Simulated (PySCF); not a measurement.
Z-matrix (Å, degrees):
```
Ti
N 1 1.8899
C 2 1.4468 1 134.07
H 3 1.1025 2 109.84 1 -1.22
H 3 1.1118 4 108.41 2 -122.53
H 3 1.1119 4 108.01 5 -115.75
C 2 1.4565 3 115.20 4 179.54
H 7 1.1093 2 109.75 3 -179.62
H 7 1.1103 8 107.14 2 122.03
H 7 1.1120 8 107.74 9 115.96
N 1 1.8900 2 109.47 3 -4.53
C 11 1.4469 1 134.07 2 115.69
H 12 1.1025 11 109.85 1 -1.17
H 12 1.1118 13 108.40 11 -122.52
H 12 1.1119 13 108.01 14 -115.75
C 11 1.4567 12 115.16 13 179.63
H 16 1.1092 11 109.76 12 -179.68
H 16 1.1102 17 107.16 11 122.01
H 16 1.1120 17 107.73 18 115.97
N 1 1.8901 2 109.47 3 115.71
C 20 1.4469 1 134.00 2 -4.11
H 21 1.1025 20 109.85 1 -1.36
H 21 1.1118 22 108.41 20 -122.52
H 21 1.1119 22 108.00 23 -115.75
C 20 1.4565 21 115.17 22 179.59
H 25 1.1092 20 109.76 21 -179.66
H 25 1.1103 26 107.15 20 122.04
H 25 1.1120 26 107.73 27 115.96
H 1 1.7597 2 109.45 3 -124.45
```
Charge 0, multiplicity 1.

Q: Predict the dipole moment, total energy and charge on the central atom (Mulliken) from TPSSh-D3(BJ)/def2-TZVP // TPSS-D3(BJ)/def2-SVP in PySCF.

A: 
The dipole moment comes out as 2.12 D. The total energy comes out as -34125.38 eV. The charge on the central atom (Mulliken) comes out as 0.82 e.
